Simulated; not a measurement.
Reactions of CH$_{7}$GeNS (`NC[S][GeH3]`).

Calculated with an electronic-structure code (gas phase, PBE0-D4/def2-TZVP geometries, no zero-point term in ΔE). CCSD(T)/CBS is the MP2 limit (def2-TZVPP, def2-QZVPP) plus CCSD(T) − MP2 in def2-TZVPP, frozen cores. This one scheme is used for every species. DFT in def2-TZVPP. def2 core potentials past Kr. For Ge, I outer-core shells are correlated without core-valence functions, which leaves a few kJ/mol of doubt a bond. Scalar relativity is left out up to krypton. One conformer a species, not always the lowest.

```json
{"reaction": "`NC[S][GeH3]` + H–F → `[F][GeH3]` + `NCS`", "CCSD/CBS(def2) (eV)": "0.04", "ωB97X-V (eV)": "-0.06", "MP2/CBS(def2) (eV)": "0.15"}
{"reaction": "`NC[S][GeH3]` + `N[SiH3]` → `NCN[SiH3]` + `[SH][GeH3]`", "CCSD/CBS(def2) (eV)": "0.16", "ωB97X-V (eV)": "0.14", "MP2/CBS(def2) (eV)": "0.24"}
{"reaction": "`NC[S][GeH3]` + `[CH3][Al]([OH])[F]` → `[CH3][Al]([F])[O][GeH3]` + `NCS`", "CCSD/CBS(def2) (eV)": "0.19", "ωB97X-V (eV)": "0.19", "MP2/CBS(def2) (eV)": "0.27"}
{"reaction": "`NC[S][GeH3]` + H₂ → `C[S][GeH3]` + NH₃", "CCSD/CBS(def2) (eV)": "-0.95", "ωB97X-V (eV)": "-0.87", "MP2/CBS(def2) (eV)": "-0.88"}
{"reaction": "`NC[S][GeH3]` + `CBS` → `CB[S][GeH3]` + `NCS`", "CCSD/CBS(def2) (eV)": "0.13", "ωB97X-V (eV)": "0.16", "MP2/CBS(def2) (eV)": "0.15"}
{"reaction": "`NC[S][GeH3]` + `N[SiH](O)O` → `O[SiH](O)[NH][GeH3]` + `NCS`", "CCSD/CBS(def2) (eV)": "0.44", "ωB97X-V (eV)": "0.46", "MP2/CBS(def2) (eV)": "0.50"}
{"reaction": "`NC[S][GeH3]` + HI → `[GeH3][I]` + `NCS`", "CCSD/CBS(def2) (eV)": "-0.32", "ωB97X-V (eV)": "-0.28", "MP2/CBS(def2) (eV)": "-0.31"}
{"reaction": "`NC[S][GeH3]` + H₂ → CH₃NH₂ + `[SH][GeH3]`", "CCSD/CBS(def2) (eV)": "-0.64", "ωB97X-V (eV)": "-0.60", "MP2/CBS(def2) (eV)": "-0.49"}
```

Q: Give the CCSD(T)/CBS values in the same order. (Best estimate.)

A: The calculation gave: 0.08, 0.18, 0.22, -0.90, 0.14, 0.46, -0.29, -0.57 eV.

Largest T1 diagnostic: 0.013, for `CBS`.

Wall times of runs on species here (2 to 12 atoms): PBE0-D4/def2-TZVPP single point (19 runs), 0.05 to 4.3 s each on 2 to 4 threads, plus one NVIDIA H100 GPU for one of the runs; PBE0-D4/def2-TZVP vibrational analysis (15 runs), 0.15 s to 1.7 min each on 2 to 4 threads. They ran on various AMD EPYC, Arm Neoverse and Intel Xeon processors (where recorded). Some hosts and some GPUs were shared, so the times are rough. The program was a development build.
